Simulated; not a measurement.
Results of a calculation; reference values are marked as such.
Rn+, configuration [Hg] 6p5 (the NIST ground configuration).

Code: a radial shooting solver on a logarithmic mesh with Libxc functionals. Model: scalar-relativistic Kohn-Sham, SCAN, spin-unpolarised, spherical densities, finite nucleus; meta-GGA in the generalised Kohn-Sham scheme; Fermi nuclear charge, rms radius 5.6915 fm.

Energy parts (eV):
part                       energy
total                  -640843.76
kinetic                 734377.53
electron-nucleus      -1606579.77
Hartree                 242808.99
exchange-correlation    -11450.50

Orbitals (lengths in bohr, moments of r in powers of bohr; r(90%) holds 90 % of the orbital's charge):
| orbital | occ. | eigenvalue (eV) | r(90%) | <1/r> |
|---|---|---|---|---|
| 1s | 2 | -98674.24 | 0.0277 | 109.2 |
| 2s | 2 | -18009.31 | 0.0985 | 25.73 |
| 2p | 6 | -15273.20 | 0.0947 | 22.18 |
| 3s | 2 | -4438.557 | 0.239 | 9.529 |
| 3p | 6 | -3661.047 | 0.248 | 8.511 |
| 3d | 10 | -2913.108 | 0.233 | 7.945 |
| 4s | 2 | -1072.802 | 0.510 | 4.122 |
| 4p | 6 | -817.1532 | 0.551 | 3.683 |
| 4d | 10 | -534.7900 | 0.591 | 3.319 |
| 4f | 14 | -228.2504 | 0.639 | 2.950 |
| 5s | 2 | -214.2849 | 1.09 | 1.783 |
| 5p | 6 | -139.8467 | 1.25 | 1.541 |
| 5d | 10 | -56.5359 | 1.59 | 1.223 |
| 6s | 2 | -31.3657 | 2.67 | 0.6988 |
| 6p | 5 | -16.2950 | 3.41 | 0.5438 |

The highest occupied level is 6p at -16.295 eV. The electron density at the nucleus is 4.092e+06 e/bohr^3 (large components only). For comparison, the ionisation energy in NIST's Atomic Spectra Database is 19.0 eV (theoretical). In exact Kohn-Sham theory the highest level is minus the ionisation energy, but local and semilocal functionals leave it too shallow, through self-interaction and a potential that decays too fast; potentials with the right tail come closer. The density falls to 0.001 e/bohr^3 at r = 4.25 bohr.

Beside tabulated values, note that spin-unpolarised runs miss the spin-polarisation part of the exchange energy of open shells, and scalar-relativistic runs lack spin-orbit coupling.

The calculation behind this took 0.12 s of wall time on one thread (processor not recorded).
